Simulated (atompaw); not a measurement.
## Si: variants of one PAW (atompaw) potential

Base potential:

* Element: silicon (Si)
* Generator: atompaw 4.2.0.5
* Type: PAW
* Functional: PBEsol
* Relativity: scalar-relativistic
* Frozen core: [Ne]
* Valence charge: 4
* Reference configuration: 3s2 3p1.5 (charge +0.5)
* Partial waves: 3s (bound): rc 1.90 bohr; 3s channel at 2.35 Ry: rc 1.90 bohr; 3p (bound): rc 1.90 bohr; 3p channel at 0.5 Ry: rc 1.90 bohr; 3d channel at 0.15 Ry: rc 1.90 bohr; 3d channel at 0.7 Ry: rc 1.90 bohr
* Local potential: ultrasoft scheme with l = 3 at 0 Ry, radius 1.70 bohr
* Core correction: smooth core density matched at 1.50 bohr
* Augmentation charge: sinc compensation charge, radius 1.90 bohr; PAW radius 1.90 bohr; waves and projectors: custom polynom2 7 10 vanderbiltortho

Cutoffs, loose and tight: the cutoffs (Ry, on a coarse ladder) from which the occupation-weighted sum of valence levels, in a spherical-Bessel basis at the reference potential, stays within 10 and 1 mRy of its value at 400 Ry. They see the waves, projectors and local potential, not the compensation charge or the core. A dash means not determined.

```csv
change,outcome,"cutoff, loose","cutoff, tight",bound ghosts
base,generated,8 Ry,15 Ry,none
"augmentation sinc compensation charge, radius 1.08 bohr; PAW radius 1.90 bohr; waves and projectors: custom polynom2 7 10 vanderbiltortho",generated,8 Ry,15 Ry,none
"augmentation sinc compensation charge, radius 1.90 bohr; PAW radius 1.90 bohr; waves and projectors: modrrkj vanderbiltortho",failed: atompaw: The overlap operator has at least one negative eigenvalue!,–,–,–
wave 3p (bound): rc 1.90 bohr becomes 3p (bound): rc 1.02 bohr,failed: atompaw: The overlap operator has at least one negative eigenvalue!,–,–,–
"augmentation gaussian compensation charge, radius 1.90 bohr; PAW radius 1.90 bohr; waves and projectors: custom polynom2 7 10 vanderbiltortho",generated,8 Ry,15 Ry,none
core correction smooth core density matched at 1.68 bohr,generated,8 Ry,15 Ry,none
```

What comes out with this change to the base: wave 3s channel at 2.35 Ry: rc 1.90 bohr becomes 3s channel at 2.35 Ry: rc 1.48 bohr?

outcome: generated; cutoff, loose: 12 Ry; cutoff, tight: 18 Ry; bound ghosts: none.

Time and hardware: 7 timed runs behind this (2 unconverged or failed) lasted 0.34 to 0.59 s of wall time each (median 0.59 s), on one thread (processor not recorded).
